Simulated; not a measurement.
# Energy profile

The step: C₂H₈AlN ([CH3][Al]([CH3])[NH2]) → C₂H₅Al ([CH2][Al][CH3]) + NH₃ (still joined by a long Al–N bond); bonds formed: N2–H4; bonds broken: C3–H4; bonds weakened to dative contacts: Al1–N2 (atoms numbered as in the saddle structure below).

```
12
angstrom
Al -0.2257 0.2747 -0.1823
N 0.9728 -1.2706 -0.1530
C -1.6216 -0.9390 -0.2850
H -0.2075 -1.6183 0.0302
C 0.4814 1.9959 0.3992
H 1.5220 -1.4718 0.6729
H 1.4629 -1.6327 -0.9618
H -2.6261 -0.7922 0.1089
H -1.6615 -1.5827 -1.1713
H 0.9549 1.9239 1.3832
H 1.2466 2.3540 -0.2969
H -0.2982 2.7589 0.4556
```

Electronic energies by CCSD(T) at an estimated basis limit (MP2 extrapolated from triple and quadruple zeta, plus CCSD(T) − MP2 in triple zeta), on PBE0-D4/def2-TZVP structures; C₂H₈AlN, closed shell; no counterpoise correction. Program: an electronic-structure code. Basis: def2-TZVPP and def2-QZVPP. Cores are frozen in the correlated methods. Extrapolation: Hartree–Fock as exp(−7.88 √X), correlation as X^−2.97.

Task: Give the profile in kcal/mol, counted from the start structure. (To be estimated.)

Result: By the calculation:
```
                                                                                                                    point  kcal/mol
                                                                                                          start structure      0.00
                                                                                                                   saddle     73.06
                                                                                                            end structure     56.47
separated: C₂H₅Al (linked as [CH2][Al][CH3]; Al1, C3, C5, H8, H9, H10, H11, H12; singlet) + NH₃ (N2, H4, H6, H7; singlet)     87.83
```

No T1 diagnostic of these runs exceeds 0.014. The restricted Hartree–Fock reference is unstable towards an unrestricted one at one or more of these structures.

For scale, one of the runs: CCSD(T)/def2-TZVPP, 247 basis functions, launched by `dft run in.yaml --threads 4 --pin off --events-out ev --progress --plain --max-ram 9574MiB`. Time: 2.1 min of wall clock on 4 CPU threads of an Intel Xeon; the host was shared. Peak host memory: 5 GiB.
